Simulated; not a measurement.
Program: an electronic-structure code.

input.yaml

```yaml
crystal:
  periodic: [false, false, false]
  atoms:
    - { symbol: O, position_ang: [-0.63113, 0.496091, -0.969089] }
    - { symbol: C, position_ang: [0.879013, 0.420149, -0.779473] }
    - { symbol: Al, position_ang: [-0.058155, -0.55813, 0.620248] }
    - { symbol: O, position_ang: [-0.383676, 0.237284, 2.103244] }
    - { symbol: H, position_ang: [-0.919815, 0.196092, -1.842131] }
    - { symbol: H, position_ang: [1.257536, 1.447937, -0.706233] }
    - { symbol: H, position_ang: [1.333099, -0.101133, -1.634201] }
    - { symbol: H, position_ang: [-0.420887, -2.084592, 0.402937] }
    - { symbol: H, position_ang: [-0.967584, -0.100097, 2.787598] }
magnetization:
  spin_polarized: true
basis:
  gaussian: { orbitals: def2-SVP }
hamiltonian:
  xc: b3lyp
neb:
  order_check: false
  images: 7
  f_tol: 0.03
  max_iterations: 8
  final_atoms:
    - { symbol: H, position_ang: [-0.75231841, 0.46215019, 2.20205852] }
    - { symbol: H, position_ang: [0.17525854, -2.56841757, 1.22124798] }
    - { symbol: H, position_ang: [1.2068067, -0.3410043, -1.97573697] }
    - { symbol: H, position_ang: [-0.20107572, 1.11811959, 0.1125519] }
    - { symbol: H, position_ang: [-0.59671048, 1.33853965, -1.42545964] }
    - { symbol: O, position_ang: [-0.66556359, 0.25277205, 1.26821584] }
    - { symbol: Al, position_ang: [0.1274776, -1.16794634, 0.49822204] }
    - { symbol: C, position_ang: [0.61873094, -0.32104276, -1.05959407] }
    - { symbol: O, position_ang: [0.17579541, 1.1804305, -0.85860559] }
  initial_path: idpp
```

Command:

```bash
$ dft run input.yaml --threads 2 --pin off --max-ram 3072MiB --backend cpu --events-out ev --progress --plain --runs-dir out
```

Does this input run?

The program refused the input.

```
Error: 8 input errors — fix all and re-run
  1. invalid value for `neb.final_atoms`: atom 0 is H but atom 0 of crystal.atoms is O — the final endpoint must list the same atoms in the same order
  2. invalid value for `neb.final_atoms`: atom 1 is H but atom 1 of crystal.atoms is C — the final endpoint must list the same atoms in the same order
  3. invalid value for `neb.final_atoms`: atom 2 is H but atom 2 of crystal.atoms is Al — the final endpoint must list the same atoms in the same order
  4. invalid value for `neb.final_atoms`: atom 3 is H but atom 3 of crystal.atoms is O — the final endpoint must list the same atoms in the same order
  5. invalid value for `neb.final_atoms`: atom 5 is O but atom 5 of crystal.atoms is H — the final endpoint must list the same atoms in the same order
  6. invalid value for `neb.final_atoms`: atom 6 is Al but atom 6 of crystal.atoms is H — the final endpoint must list the same atoms in the same order
  7. invalid value for `neb.final_atoms`: atom 7 is C but atom 7 of crystal.atoms is H — the final endpoint must list the same atoms in the same order
  8. invalid value for `neb.final_atoms`: atom 8 is O but atom 8 of crystal.atoms is H — the final endpoint must list the same atoms in the same order
```

The B3LYP/def2-SVP path search behind this (9 atoms in its input) lasted 0.03 s of wall time on 2 threads of Arm Neoverse V1. The host was shared, so the time is rough. The program was a development build.
